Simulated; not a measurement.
One start relaxed at several levels (unnamed code in def2-TZVP with def2 ECPs; the program runs unrestricted): LaCl2, multiplicity 2.

```xyz
3

La     0.6413    -0.0626     0.7445
Cl     1.1780     0.3659    -1.5994
Cl    -1.8193    -0.3033     0.8549
```
Charge 0, spin multiplicity 2.

Bonds are judged by distance (1.2 times the sum of covalent radii, 1.32 for bridging hydrogen, 1.5 where pieces are held stiffly; atoms across a flat four-ring of two O, N, S or halogen bridges, and doubly bridged s-block atoms, are not joined).

The multiplicity alone is fixed; the levels may sit in different spatial states.

```tsv
level	first stationary point	lowering from it (kcal/mol)	final structure	point group	Cl–La bonds (Å)	lowest mode (cm⁻¹)	rough cost (core-s, shared machine)
PBE	minimum	0.0	same bonds, bent, 113°	C2v	2.581	65	50
r2SCAN	minimum	0.0	same bonds, bent, 113°	C2v	2.587	64	200
B3LYP (VWN5)	minimum	0.0	same bonds, bent, 117°	C2v	2.603	63	80
PBE0	minimum	0.0	same bonds, bent, 116°	C2v	2.577	64	70
```

No other multiplicity that converged ends lower. At the end point <S²> = 0.75. Spin–orbit coupling is left out, which matters for heavy atoms.
